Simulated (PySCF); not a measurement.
Homolysis of single bonds, series CF3-X. All species are isolated molecules in the gas phase. One relaxed conformer stands for each flexible species; it need not be the lowest. Strings in code marks are SMILES.

The four lowest singlet excitations (Tamm–Dancoff). The numbers are results of PBE-D3(BJ)/def2-TZVP // B3LYP-D3(BJ)/def2-TZVP (PySCF), not measurements. Excitations are Tamm–Dancoff values on a coarser integration grid. The basis has no diffuse functions, so Rydberg states are missing or too high.

| state | energy (eV) | wavelength (nm) | oscillator strength |
|---|---|---|---|
| S1 | 6.14 | 202 | 0.000 |
| S2 | 6.14 | 202 | 0.000 |
| S3 | 8.29 | 150 | 0.000 |
| S4 | 8.83 | 140 | 0.153 |

Problem. Name which member gives these states.
A) `FC(F)(F)Br`
B) `FC(F)(F)[SiH3]`
C) `FC(F)(F)[SeH]`
D) `FC(F)(F)Cl`

Solution. A, `FC(F)(F)Br`
